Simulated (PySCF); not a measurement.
Species: `O=P1(CP)CCOCC1`. The columns A, B, C and D hold Mulliken, IAO, Hirshfeld and ESP-fitted charges (e) of one PBE0/pcSseg-1 density (PySCF), in a shuffled order. Coordinates in Å (GFN2-xTB); the density's dipole moment is (-0.94, -2.06, -1.36) D.

| atom | x | y | z | A | B | C | D |
| --- | --- | --- | --- | --- | --- | --- | --- |
| O1 | 0.858 | 1.658 | 0.573 | -0.931 | -0.598 | -0.649 | -0.397 |
| P2 | 0.529 | 0.407 | -0.118 | +1.509 | +0.804 | +0.780 | +0.423 |
| C3 | 1.919 | -0.342 | -1.066 | -0.699 | -0.657 | -0.185 | -0.160 |
| P4 | 3.455 | -0.573 | -0.041 | +0.197 | +0.108 | -0.315 | +0.078 |
| C5 | -0.846 | 0.568 | -1.327 | -0.539 | -0.422 | -0.333 | -0.125 |
| C6 | -2.099 | 0.848 | -0.495 | -0.053 | +0.050 | +0.340 | +0.003 |
| O7 | -2.425 | -0.214 | 0.369 | -0.397 | -0.507 | -0.482 | -0.147 |
| C8 | -1.521 | -0.368 | 1.435 | -0.053 | +0.056 | +0.157 | +0.004 |
| C9 | -0.153 | -0.890 | 0.990 | -0.541 | -0.428 | -0.220 | -0.125 |
| H10 | 1.624 | -1.298 | -1.502 | +0.163 | +0.172 | +0.083 | +0.046 |
| H11 | 2.160 | 0.347 | -1.883 | +0.170 | +0.188 | +0.129 | +0.051 |
| H12 | 3.336 | 0.647 | 0.619 | +0.005 | +0.081 | +0.155 | -0.007 |
| H13 | 2.819 | -1.254 | 1.001 | -0.030 | +0.028 | +0.117 | -0.016 |
| H14 | -0.972 | -0.342 | -1.913 | +0.152 | +0.147 | +0.071 | +0.044 |
| H15 | -0.641 | 1.410 | -1.990 | +0.162 | +0.161 | +0.086 | +0.055 |
| H16 | -1.942 | 1.771 | 0.083 | +0.130 | +0.124 | -0.002 | +0.038 |
| H17 | -2.972 | 0.976 | -1.141 | +0.155 | +0.130 | +0.023 | +0.049 |
| H18 | -1.999 | -1.075 | 2.120 | +0.156 | +0.131 | +0.067 | +0.050 |
| H19 | -1.381 | 0.593 | 1.954 | +0.130 | +0.124 | +0.043 | +0.038 |
| H20 | -0.255 | -1.843 | 0.472 | +0.152 | +0.147 | +0.095 | +0.044 |
| H21 | 0.495 | -1.007 | 1.860 | +0.162 | +0.166 | +0.041 | +0.052 |

Task: Which column most likely holds the ESP-fitted charges?

Result: C. Σ q r misses the density's dipole by 0.08 D (C), 0.92 D (D), 2.19 D (A), 2.34 D (B). Charges fitted to the outside potential are the only set here that is tied to the molecule's multipoles.

Task: And the Hirshfeld charges?

Result: D. The mean sizes are 0.093 e (D), 0.208 e (C), 0.249 e (B), 0.309 e (A), and Hirshfeld charges are commonly the smallest of these schemes.

As computed, A = IAO, B = Mulliken, C = ESP-fitted, D = Hirshfeld. Hydrogens on carbon: IAO +0.13 to +0.17, Mulliken +0.12 to +0.19, ESP-fitted 0.00 to +0.13, Hirshfeld +0.04 to +0.06 e.

The Mulliken scheme counts on each atom the diagonal of the density matrix times the overlap matrix over that atom's basis functions. The Hirshfeld scheme weights the molecular density at each point by an atom's share of the summed free-atom densities.

Isolated species at its GFN2-xTB geometry (one conformer only).

The run behind these numbers computed NMR shieldings as well. The run took about 2.9 min of CPU time (grids of density and orbitals included) (one thread, shared machine).
